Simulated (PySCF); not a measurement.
**Radial density of Md²⁺ (mendelevium, charge +2)**

UHF, [Rn] 5f12 7s1, one real determinant (an excited configuration). All numbers are calculated (PySCF 2.14, the spin-free X2C one-electron Hamiltonian (Gaussian nucleus), in cc-pVDZ-X2C (9s8p6d4f1g, 100 functions)).

```
r (bohr)  4πr²ρ (e/bohr)  4πr²(ρα − ρβ)
  0.0111           138.3         0.0003
  0.0187           140.0         0.0020
  0.0314           200.0         0.0064
  0.0529           172.2         0.0044
  0.0889           189.1         0.1047
   0.150           147.3         0.4995
   0.252           150.4         0.5020
   0.423           61.84         0.2183
   0.712           47.22         2.2797
    1.20           18.66         1.4277
    2.01           3.926         0.3037
    3.39          0.4629         0.3755
    5.70         0.04248         0.0423
    9.58       0.0002940         0.0003
```

Densities and radii are taken from the X2C orbitals without a picture-change correction, which distorts them close to the nucleus.

⟨L²⟩ = 24.05 against 30 for a pure H term, so this real determinant mixes terms. Spin-orbit coupling, absent here, splits the open shell strongly.
